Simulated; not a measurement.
PBE against B3LYP (VWN5) for [ZrCl3(OH)]+, multiplicity 2. Each level is taken at its own relaxed geometries (where no basis is named, def2-TZVP with def2 ECPs; DFT functionals carry a dispersion term only where D3 is named).

The structure compared is the lowest at B3LYP (VWN5) among those that both levels reach and that pass the checks made (modes over 15 cm⁻¹, clear bonding, no singlet with degenerate open orbitals and, where defined, T1 under 0.022 for singlets or 0.03 for open shells and <S²> within 0.1 of the pure value). Its geometry at B3LYP (VWN5):

```xyz
6

Zr     0.2995     0.1478    -0.0296
Cl    -0.0779     1.0103     2.2290
Cl     2.4630     0.1633    -0.8053
Cl    -0.9350     2.2572    -0.1424
O     -0.6718    -1.3759    -0.4811
H     -1.0779    -2.2026    -0.7705
```
Charge +1, spin multiplicity 2.

| quantity | PBE | B3LYP (VWN5) | PBE − B3LYP (VWN5) |
|---|---|---|---|
| shortest Cl–Zr bond (Å) | 2.298 | 2.298 | -0.001 |
| longest Cl–Zr bond (Å) | 2.435 | 2.447 | -0.012 |
| mean O–H bond (Å) | 0.973 | 0.965 | +0.008 |
| mean O–Zr bond (Å) | 1.866 | 1.862 | +0.004 |
| highest mode (cm⁻¹) | 3725 | 3811 | -86 |
| harmonic zero-point energy (kcal/mol) | 9.74 | 10.06 | -0.32 |

The ab initio and DFT runs are unrestricted. Only some starts were tried; other isomers or loose complexes may lie lower. Modes are matched by rank, not by symmetry. 

B3LYP (VWN5) is itself an approximate functional, so these are differences between two approximations. Differences are taken before rounding.
Like structures have the same bonds, angles within 12° and torsions within 30°; open shells and d-metal species must also agree within 0.045 Å and 12 % in the top mode, and such a diatomic may not be both longer by over 0.015 Å and stiffer by over 3 % at one level, to screen out the grossest mismatches of electronic state.
Spin–orbit coupling is left out, which matters for heavy atoms. The multiplicity was held at 2; other spin states were not compared, and one may lie lower.
Bonds are judged by distance (1.2 times the sum of covalent radii, 1.32 for bridging hydrogen, 1.5 where pieces are held stiffly; atoms across a flat four-ring of two O, N, S or halogen bridges, and doubly bridged s-block atoms, are not joined).
